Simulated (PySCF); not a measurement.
Cu(tzH)Me: computed shieldings and shifts

Cu(tzH)Me, C3H6CuN3, point group C1.

Geometry:
```json
{"atom": "Cu1", "x (Å)": "0.040", "y (Å)": "0.130", "z (Å)": "-1.415"}
{"atom": "N2", "x (Å)": "0.075", "y (Å)": "0.157", "z (Å)": "0.520"}
{"atom": "C3", "x (Å)": "-0.358", "y (Å)": "-0.835", "z (Å)": "1.343"}
{"atom": "C4", "x (Å)": "-0.149", "y (Å)": "-0.415", "z (Å)": "2.634"}
{"atom": "N5", "x (Å)": "0.400", "y (Å)": "0.811", "z (Å)": "2.481"}
{"atom": "N6", "x (Å)": "0.533", "y (Å)": "1.151", "z (Å)": "1.215"}
{"atom": "H7", "x (Å)": "-0.779", "y (Å)": "-1.760", "z (Å)": "0.958"}
{"atom": "H8", "x (Å)": "-0.340", "y (Å)": "-0.868", "z (Å)": "3.602"}
{"atom": "H9", "x (Å)": "0.703", "y (Å)": "1.462", "z (Å)": "3.198"}
{"atom": "C10", "x (Å)": "-0.016", "y (Å)": "0.041", "z (Å)": "-3.320"}
{"atom": "H11", "x (Å)": "-1.049", "y (Å)": "-0.031", "z (Å)": "-3.705"}
{"atom": "H12", "x (Å)": "0.534", "y (Å)": "-0.834", "z (Å)": "-3.710"}
{"atom": "H13", "x (Å)": "0.438", "y (Å)": "0.938", "z (Å)": "-3.780"}
```

GIAO calculations in PySCF 2.14 on the PBE0-D3(BJ)/def2-SVP structure: isolated species, non-relativistic, equivalent atoms averaged; basis pcSseg-1 (pcSseg-2 on Cu).

Task: Give the isotropic shieldings (ppm) with B3LYP, PBE, PBE0.

Result: 
| atoms | environment | B3LYP | PBE | PBE0 |
| --- | --- | --- | --- | --- |
| Cu1 | Cu bonded to C, N | 781 | 471 | 845 |
| N6 | nitrogen bonded to 2 N | -140.1 | -114.7 | -131.6 |
| N2 | nitrogen bonded to C, Cu, N | -80.7 | -59.2 | -71.8 |
| N5 | nitrogen bonded to C, N, H | 14.6 | 26.9 | 20.2 |
| C3 | carbon bonded to C, N, H | 41.4 | 46.4 | 47.0 |
| C4 | carbon bonded to C, N, H | 53.2 | 58.0 | 58.7 |
| C10 | carbon bonded to Cu, 3 H | 201.4 | 199.4 | 206.9 |
| H9 | hydrogen on a nitrogen bonded to C, N | 20.92 | 21.19 | 20.67 |
| H7 | hydrogen on a carbon bonded to C, N | 23.53 | 23.49 | 23.31 |
| H8 | hydrogen on a carbon bonded to C, N | 23.82 | 23.76 | 23.59 |
| H11/H12/H13 | hydrogen on a carbon bonded to Cu | 32.23 | 31.93 | 32.17 |
| HOMO–LUMO gap (eV) | – | 3.54 | 2.00 | 3.91 |

Task: And the chemical shifts, against references computed in the same way?

Result: 
```tsv
atoms	nucleus, reference	B3LYP	PBE	PBE0
N6	¹⁵N, NH3	403.7	379.8	397.3
N2	¹⁵N, NH3	344.3	324.3	337.4
N5	¹⁵N, NH3	248.9	238.1	245.5
C3	¹³C, TMS	137.8	133.7	137.4
C4	¹³C, TMS	126.0	122.0	125.7
C10	¹³C, TMS	-22.2	-19.3	-22.5
H9	¹H, TMS	10.46	10.00	10.60
H7	¹H, TMS	7.85	7.71	7.96
H8	¹H, TMS	7.56	7.44	7.67
H11/H12/H13	¹H, TMS	-0.85	-0.74	-0.91
```

Task: Which part of the shielding of Cu1 depends on the functional?

Result: Diamagnetic: B3LYP 2406, PBE 2405, PBE0 2406 ppm; paramagnetic: B3LYP -1625, PBE -1933, PBE0 -1561 ppm. The diamagnetic part, set mainly by inner electrons, hardly moves; the paramagnetic part goes with low-lying magnetically allowed excitations and carries the spread.

Task: What couplings does PBE/pcJ-1 (pcSseg-1 on Cu) (spin–dipole term only in couplings to heteroatoms) give?

Result: ¹J(C3,H7) = 197.9, ¹J(C4,H8) = 192.0, ¹J(C10,H11) = 116.3, ¹J(N5,H9) = -103.6, ¹J(C3,C4) = 67.5, ¹J(N2,N6) = -18.1, ¹J(N5,N6) = -17.3, ¹J(C4,N5) = -11.0, ¹J(N2,C3) = 3.6, ²J(C4,H7) = 16.7, ²J(C3,H8) = 11.6, ²J(H11,H12) = -11.4, ²J(C4,H9) = 10.5, ²J(N6,H9) = -10.2 Hz (averaged over equivalent pairs; isotopes ¹³C, ¹H, ¹⁵N).

Experimental scales use liquid or dissolved standards, which lie at an offset from isolated NH3 (liquid NH3: subtract about 20 ppm). Unscaled 15N shifts of sp2 nitrogen come out 20 to 40 ppm too high even then.

Wall time of the runs with 13 atoms in the input: B3LYP/pcSseg-1 Cu:pcSseg-2 NMR shielding, 31 s; PBE0/pcSseg-1 Cu:pcSseg-2 NMR shielding, 44 s; PBE/pcSseg-1 Cu:pcSseg-2 NMR shielding, 55 s; PBE/pcJ-1 Cu:pcSseg-1 indirect spin-spin coupling, 70 s. They ran on one thread of Intel Xeon Platinum 8488C. The times give a sense of scale, and aren't a controlled comparison. The hosts were shared with other jobs, which can slow a run.
